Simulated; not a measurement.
Problem. All-electron atom: Np IV in [Rn] 5f4 (the NIST ground configuration). Calculated with a radial shooting solver on a logarithmic mesh with Libxc functionals: scalar-relativistic Kohn-Sham, PBE, spin-polarised, spherical densities, finite nucleus; open shells are filled with parallel spins first (spin-orbit coupling, left out, can overturn this in heavy ions); Fermi nuclear charge, rms radius 5.7436 fm. Some entries of the table are withheld. Estimate them.

orbital,occ.,eigenvalue (eV),<r> (bohr)
1s down,1,-119047.7,0.01344
1s up,1,-119047.7,0.01344
2s up,1,-22373.70,0.05640
2s down,1,-22373.69,0.05640
2p up,3,-18535.78,0.05269
2p down,3,-18535.77,0.05269
3s up,1,-5687.801,0.1455
3s down,1,-5687.414,0.1455
3p up,3,-4624.591,0.1500
3p down,3,-4624.187,0.1500
3d up,5,-3714.057,0.1365
3d down,5,-3713.744,0.1365
4s up,1,-1476.790,0.3148
4s down,1,-1476.538,0.3148
4p up,3,-1129.385,0.3394
4p down,3,-1129.177,0.3394
4d up,5,-783.9543,0.3520
4d down,5,-783.7274,0.3520
4f up,7,-419.8222,0.3474
4f down,7,-419.4534,0.3473
5s up,1,-348.7969,0.6537
5s down,1,-347.5167,0.6525
5p up,3,-240.9881,0.7363
5p down,3,-239.2655,0.7346
5d up,5,-128.5180,(1)
5d down,5,-126.3325,(2)
6s up,1,-73.7984,1.428
6s down,1,-71.4856,1.437
6p up,3,(3),(4)
6p down,3,(5),(6)
5f up,4,-28.0175,1.337
5f down,0,-25.7244,1.365

Solution. 
(1) 5d up <r> (bohr): 0.8628
(2) 5d down <r> (bohr): 0.8604
(3) 6p up eigenvalue (eV): -47.4063
(4) 6p up <r> (bohr): 1.737
(5) 6p down eigenvalue (eV): -45.6066
(6) 6p down <r> (bohr): 1.758

Run time: the run behind this needed 0.31 s of wall time on one thread (processor not recorded).
